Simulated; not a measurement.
Sc11+, configuration 1s1.75 2s2 2p6 3p0.25 (fractional occupations, a model configuration).

All-electron calculation, scalar-relativistic Kohn-Sham, PBEsol, spin-polarised, spherical densities, point nucleus; open shells are filled with parallel spins first. Program: a radial shooting solver on a logarithmic mesh with Libxc functionals.

Energy parts (hartree):
part                       energy
total                  -675.47068
kinetic                 680.89207
electron-nucleus      -1502.59354
Hartree                 175.59648
exchange-correlation    -29.36570

Orbitals (lengths in bohr, moments of r in powers of bohr; r(90%) holds 90 % of the orbital's charge):
orbital  occ.  eigenvalue (hartree)  r(90%)
1s up       1             -174.1955   0.130
1s down  0.75             -173.6216   0.130
2s up       1             -27.53400   0.520
2s down     1             -27.49206   0.520
2p up       3             -24.55013   0.488
2p down     3             -24.51105   0.488
3s up       0              -9.74635    1.28
3s down     0              -9.65969    1.28
3p up    0.25              -8.88622    1.30
3p down     0              -8.79974    1.30
3d up       0              -7.67232    1.27
3d down     0              -7.60212    1.26

The highest occupied level is 3p up at -241.81 eV. The configuration is held as typed, so some empty levels lie below it. Summed over all electrons, <r^2> = 1.154 bohr^2, which gives a Langevin (diamagnetic) susceptibility term of -0.914 x 10^-6 cm^3/mol. Spin moment in Bohr magnetons: 0.5.

Run time: the run behind this took 0.14 s (wall time) on one thread (processor not recorded).
